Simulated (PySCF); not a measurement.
Match the calculated data to a structure.

All candidates are C6H4F2.

- Dipole: 2.64 D [CAM-B3LYP/def2-SVPD]
- Rotational structure: rotational constants A, B, C: 3.279, 2.231, 1.327 GHz [PBE0-D3(BJ)/def2-SVP]
- Valence photoelectron: vertical ionisation energy: 9.44 eV [ΔSCF CAM-B3LYP/def2-SVPD]
- NMR, other nuclei: isotropic shieldings of nuclei other than C and H, by class: 317 (2 F) ppm [GIAO PBE0/pcSseg-1]
- 13C NMR: chemical shifts (computed TMS as zero) by class: 158.5 (2 C), 129.1 (2 C), 122.9 (2 C) ppm [GIAO PBE0/pcSseg-1]
- UV, strongest line: among the 10 lowest singlet transitions: S4 at 7.13 eV (174 nm, f = 0.593) [TDDFT CAM-B3LYP/def2-SVPD]
- Polarisability: 67.8 au [CAM-B3LYP/def2-SVPD]
- 1H NMR: chemical shifts (computed TMS as zero) by class: 7.25 (2 H), 7.18 (2 H) ppm [GIAO PBE0/pcSseg-1]
- Couplings: largest of the computed one-bond spin–spin couplings (means over like bonds): 19F–13C -316.3 (×2), 13C–1H +171.1 (×2), 13C–1H +170.3 (×2), 13C–13C +85.6, 13C–13C +77.4 (×2), 13C–13C +63.8 (×2), 13C–13C +62.3 Hz [B3LYP/pcJ-1, spin–dipole term left out for some pairs]

Electronic properties: PySCF, gas phase, density fitting. Levels stand in brackets. Geometry: PBE0-D3(BJ)/def2-SVP; no solvent, vibrations or thermal averaging. Each NMR value is the plain mean over a class of atoms that symmetry, rotation or inversion makes alike.

Question: Which candidate is it?
A. `Fc1ccccc1F`
B. `Fc1cccc(F)c1`
C. `Fc1ccc(F)cc1`

Answer: A. It is `Fc1ccccc1F`. Numbering: `[F:1][c:2]1[cH:3][cH:4][cH:5][cH:6][c:7]1[F:8]`. Its formula, C6H4F2, gives 4 degrees of unsaturation: 1 ring and 3 π bonds in the structure found (Kekulé form). 6 carbons fall into 3 classes; from least to most shielded: aromatic C–F carbon [C2/C7] (158.5 ppm, 2 C), aromatic CH carbon [C4/C5] (129.1 ppm, 2 C), aromatic CH carbon [C3/C6] (122.9 ppm, 2 C). Hydrogen classes from least to most shielded: 2 H on 2 aromatic CH carbons, C3/C6 (7.25 ppm), 2 H on 2 aromatic CH carbons, C4/C5 (7.18 ppm). The other shieldings belong to: 317 ppm, aryl fluorine [F1/F8]. The couplings run between: -316.3 Hz, aryl fluorine [F1] and aromatic C–F carbon [C2] (with 1 like pair); +171.1 Hz, aromatic CH carbon [C4] and its hydrogen (with 1 like pair); +170.3 Hz, aromatic CH carbon [C3] and its hydrogen (with 1 like pair); +85.6 Hz, aromatic C–F carbon [C2] and aromatic C–F carbon [C7]; +77.4 Hz, aromatic C–F carbon [C2] and aromatic CH carbon [C3] (with 1 like pair); +63.8 Hz, aromatic CH carbon [C3] and aromatic CH carbon [C4] (with 1 like pair); +62.3 Hz, aromatic CH carbon [C4] and aromatic CH carbon [C5]. The first electron is taken from the HOMO, whose largest Löwdin shares are 0.18 on each of 2 atoms of one kind (aromatic CH carbon) and 0.18 on each of 2 atoms of one kind (aromatic C–F carbon). The optimised geometry has point group C2v and is an asymmetric top.

The others, at the same levels:
- `Fc1cccc(F)c1` fails: it has 4 carbon classes against 3; its computed 13C shifts are 171.3 (2 C), 136.2 (1 C), 115.7 (2 C), 108.6 (1 C) ppm, 1H shifts are 7.41 (1 H), 6.93 (2 H), 6.85 (1 H) ppm and rotational constant A is 3.759 GHz (against 3.279 GHz).
- `Fc1ccc(F)cc1` fails: it has 2 carbon classes against 3; its computed 13C shifts are 165.8 (2 C), 121.8 (4 C) ppm, 1H shifts are 7.12 (4 H) ppm and rotational constant A is 5.668 GHz (against 3.279 GHz).

One-bond C–F couplings are unscaled; at this level they come out some 30 % too large in size.

Wall times with 12 atoms in the input: PBE0/pcSseg-1 NMR shielding (3 runs), 12 to 15 s each; PBE0-D3(BJ)/def2-SVP geometry optimisation (3 runs), 24 to 34 s each; B3LYP/pcJ-1 indirect spin-spin coupling, 33 s; TDDFT CAM-B3LYP/def2-SVPD, 55 s. They ran on one thread (processor not recorded). The times give a sense of scale, and aren't a controlled comparison.
